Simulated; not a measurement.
Reaction (substitution at a C–S bond): `CSBO` + `[OH][Sn][Cl]` → `C[O][Sn][Cl]` + `OBS`

Computed with an electronic-structure code on PBE0-D4/def2-TZVP structures; ΔE is electronic, products minus reactants. CCSD(T)/CBS is the MP2 limit (def2-TZVPP, def2-QZVPP) plus CCSD(T) − MP2 in def2-TZVPP, frozen cores. Elements past krypton have def2 core potentials. For Sn outer-core shells are correlated without core-valence functions, which leaves a few kJ/mol of doubt a bond. Each species was taken in one conformer, which may not be the lowest.

`CSBO`:

Z-matrix (Å, degrees):
```
C
S 1 1.810
H 1 1.089 2 110.2
H 1 1.089 2 109.3 3 120.3
H 1 1.089 2 109.3 3 -120.3
B 2 1.792 1 102.3 3 0.2
O 6 1.356 2 117.9 1 180.0
H 6 1.201 2 120.0 1 -0.0
H 7 0.959 6 113.0 2 -180.0
```

`[OH][Sn][Cl]`:

```xyz
4

O    -0.945    0.170    0.284
Sn    1.017    0.376    0.226
Cl    1.324   -1.302   -1.407
H    -1.396    0.756    0.898
```

`C[O][Sn][Cl]`:

```xyz
7

C     0.439    0.574    0.531
O     0.258    0.553   -0.862
Sn   -0.697   -0.693   -2.033
Cl   -1.490   -2.211   -0.369
H     0.041    1.509    0.938
H    -0.059   -0.263    1.033
H     1.508    0.532    0.762
```

`OBS`:

```xyz
6

O    -0.575    1.320   -0.399
B    -0.055    0.073   -0.389
S     0.389   -0.753    1.162
H    -0.687    1.725    0.466
H     0.104   -0.476   -1.437
H     0.824   -1.888    0.597
```

| species | CCSD(T)/CBS(def2) energy (Eh) |
| --- | --- |
| `CSBO` | -538.87828 |
| `[OH][Sn][Cl]` | -749.66523 |
| `C[O][Sn][Cl]` | -788.90874 |
| `OBS` | -499.62211 |

**Question.** Work out ΔE.

**Answer.** ΔE = (-788.90874) + (-499.62211) − (-538.87828) − (-749.66523) = 0.01266 Eh = +33.2 kJ/mol.

Largest T1 diagnostic among the species: 0.017.

At CCSD(T), def2-SVP lies −27.0 kJ/mol from the extrapolated value and def2-TZVPP −3.7 kJ/mol. Leaving LDA and LC-ωPBE aside and taking each functional with its dispersion term where it has one, the values, not all of them listed here, spread over 9.8 kJ/mol, from BLYP-D4 to PBE-QIDH. LDA lies −3.3 kJ/mol from PBE without D4.

Wall times of runs on species here (4 to 9 atoms): BLYP-D4/def2-TZVPP single point (4 runs), 0.6 to 1.8 s each on 2 to 4 threads; CCSD(T)/def2-SVP single point (4 runs), 0.5 to 2.8 s each on 2 to 4 threads; LC-wPBE/def2-TZVPP single point (3 runs), 0.8 to 2.3 s each on 2 to 4 threads; PBE0-D4/def2-TZVP relaxation (4 runs), 6 to 72 s each on 2 to 4 threads; CCSD(T)/def2-TZVPP single point (4 runs), 6 to 57 s each on 2 to 4 threads; CCSD(T)/def2-QZVPP single point, 78 s on 4 threads. They ran on Arm Neoverse V2 or Intel Xeon Platinum 8259CL (where recorded). Some hosts were shared with other jobs. The program was a development build.
